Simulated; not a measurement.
Og VII, 112 electrons, occupied as [Rn] 5f14 6d10 7s2 (not the ground configuration). All-electron calculation, scalar-relativistic Kohn-Sham, r2SCAN, spin-polarised, spherical densities, finite nucleus; meta-GGA in the generalised Kohn-Sham scheme; Fermi nuclear charge, rms radius 6.14 fm (estimated from 0.836 A^(1/3) + 0.57 fm). Program: a radial shooting solver on a logarithmic mesh with Libxc functionals.

Normalised radial functions P(r) = r R(r), r in bohr:

r              5f       6d       7s
0.002196   0.0000   0.0004   0.1099
0.002556   0.0000   0.0005   0.1098
0.002952   0.0000   0.0008   0.1079
0.003436   0.0000   0.0011   0.1035
0.004      0.0000   0.0017   0.0963
0.00462    0.0001   0.0024   0.0865
0.005379   0.0001   0.0035   0.0724
0.006261   0.0002   0.0051   0.0543
0.007231   0.0003   0.0073   0.0333
0.008418   0.0005   0.0105   0.0072
0.0098     0.0008   0.0151  -0.0222
0.01132    0.0013   0.0211  -0.0522
0.01318    0.0023   0.0298  -0.0841
0.01534    0.0038   0.0417  -0.1134
0.01772    0.0062   0.0567  -0.1356
0.02062    0.0103   0.0772  -0.1488
0.02401    0.0168   0.1032  -0.1471
0.02773    0.0264   0.1331  -0.1281
0.03228    0.0421   0.1697  -0.0875
0.03758    0.0657   0.2095  -0.0271
0.0434     0.0985   0.2466   0.0429
0.05052    0.1476   0.2790   0.1191
0.05835    0.2111   0.2953   0.1780
0.06793    0.2989   0.2872   0.2073
0.07908    0.4079   0.2429   0.1857
0.09132    0.5268   0.1614   0.1120
0.1063     0.6574   0.0352  -0.0117
0.1238     0.7732  -0.1177  -0.1505
0.1429     0.8431  -0.2603  -0.2513
0.1664     0.8421  -0.3686  -0.2763
0.1937     0.7322  -0.3907  -0.1889
0.2237     0.5100  -0.3056  -0.0151
0.2605     0.1562  -0.1065   0.2018
0.3032    -0.2833   0.1608   0.3565
0.3502    -0.7179   0.4034   0.3648
0.4077    -1.1153   0.5575   0.1982
0.4746    -1.3735   0.5351  -0.0945
0.5481    -1.4502   0.3346  -0.3749
0.6381    -1.3594  -0.0204  -0.5392
0.7428    -1.1394  -0.4288  -0.4805
0.8578    -0.8734  -0.7678  -0.2208
0.9987    -0.5950  -0.9957   0.1818
1.153     -0.3739  -1.0581   0.5653
1.343     -0.2045  -0.9765   0.8550
1.563     -0.0985  -0.7921   0.9600
1.805     -0.0433  -0.5794   0.8911
2.102     -0.0156  -0.3670   0.6971
2.447     -0.0046  -0.2015   0.4615
2.825     -0.0012  -0.0984   0.2659
3.289     -0.0002  -0.0385   0.1236
3.829     0.0000  -0.0122   0.0466
4.422     0.0000  -0.0033   0.0149
5.148     0.0000  -0.0006   0.0034

5f: eigenvalue -221.51 eV, 1 radial node at r = 0.276 bohr, <r> = 0.611 bohr, 90 % of the charge inside 0.907 bohr. 6d: eigenvalue -99.931 eV, 3 radial nodes at r = 0.110, 0.277, 0.633 bohr, <r> = 1.27 bohr, 90 % of the charge inside 1.82 bohr. 7s: eigenvalue -88.249 eV, 6 radial nodes at r = 0.00875, 0.0398, 0.105, 0.226, 0.453, 0.935 bohr, <r> = 1.67 bohr, 90 % of the charge inside 2.33 bohr.

Timing: the calculation behind this took 0.43 s of wall time on one thread (processor not recorded).
